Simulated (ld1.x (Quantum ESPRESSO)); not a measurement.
## Cutoff test, nobelium (No), TM

* Element: nobelium
* Generator: ld1.x (Quantum ESPRESSO) 7.5
* Type: norm-conserving Troullier–Martins (Kleinman–Bylander form)
* Functional: PBE
* Relativity: non-relativistic
* Frozen core: [Xe] 4f14 5d10
* Valence charge: 24
* Reference configuration: 5f14 6s2 6p6 6d0 7s2 7p0
* Partial waves: 6s (bound): rc 1.75 bohr; 6d (bound, empty): rc 3.60 bohr; 5f (bound): rc 0.80 bohr; 6p (bound): rc 2.35 bohr
* Local potential: the p channel
* Core correction: a·sin(br)/r model core, default radius (core density twice the valence density)

Occupied shells without a wave of their own: 7s. They enter only through the test configuration that unscreens the potential, and ld1.x also counts them in the model core charge.

The pseudo-atom Hamiltonian at the reference potential is diagonalised in spherical Bessel functions j_l(qr) that vanish at 20 bohr, with q² up to the cutoff. All-electron valence levels (Ry): 6s -2.9711, 7s -0.2486, 6d -0.1527, 5f -1.1600, 6p -1.7314, 7p -0.0985.

Problem. How do the lowest levels (Ry) of each channel move with the cutoff, and are there ghosts?

Solution.

| cutoff (Ry) | s #1 | s #2 | s #3 | d #1 | d #2 | f #1 | f #2 | p #1 | p #2 | Σ f·Δε (mRy) |
| --- | --- | --- | --- | --- | --- | --- | --- | --- | --- | --- |
| 8 | -8.6141 | -2.1058 | -0.1617 | -0.1362 | 0.0418 | 0.0867 | 0.1936 | -1.7001 | -0.0973 | 19548.8 |
| 18 | -22.8362 | -2.9300 | -0.2426 | -0.1527 | 0.0398 | 0.0867 | 0.1934 | -1.7281 | -0.1016 | 17570.6 |
| 35 | -24.9854 | -2.9528 | -0.2474 | -0.1527 | 0.0398 | 0.0867 | 0.1933 | -1.7313 | -0.1018 | 17495.8 |
| 55 | -28.1536 | -2.9697 | -0.2509 | -0.1527 | 0.0398 | 0.0866 | 0.1930 | -1.7314 | -0.1018 | 17453.8 |
| 90 | -28.4938 | -2.9710 | -0.2512 | -0.1527 | 0.0398 | 0.0629 | 0.0904 | -1.7314 | -0.1018 | 17118.9 |
| 140 | -28.5287 | -2.9711 | -0.2512 | -0.1527 | 0.0398 | -0.8881 | 0.0868 | -1.7314 | -0.1018 | 3804.9 |
| 230 | -28.5304 | -2.9711 | -0.2512 | -0.1527 | 0.0398 | -1.1459 | 0.0868 | -1.7314 | -0.1018 | 195.4 |
| 400 | -28.5305 | -2.9711 | -0.2512 | -0.1527 | 0.0398 | -1.1598 | 0.0868 | -1.7314 | -0.1018 | 0.0 |

Result: ghost state, extra bound levels that the all-electron valence spectrum of the same l lacks: s at -388.2 eV (a true bound ghost makes a file unfit for plane-wave use); 10 mRy is reached at over 300 Ry and 1 mRy at over 300 Ry.

Note: ghost state, extra bound levels that the all-electron valence spectrum of the same l lacks: s at -388.2 eV. A true bound ghost makes a file unfit for plane-wave use. ld1.x takes every shell without a wave as core, so the model core holds the 7s electrons as well and exchange and correlation see them twice. This cancels in the reference configuration, but the file is broken for other ones, and its errors say nothing about a proper core correction. 2 of 7 tests not solved or not reliable.

Cost: the calculation behind this took 1.9 s on one thread (processor not recorded).
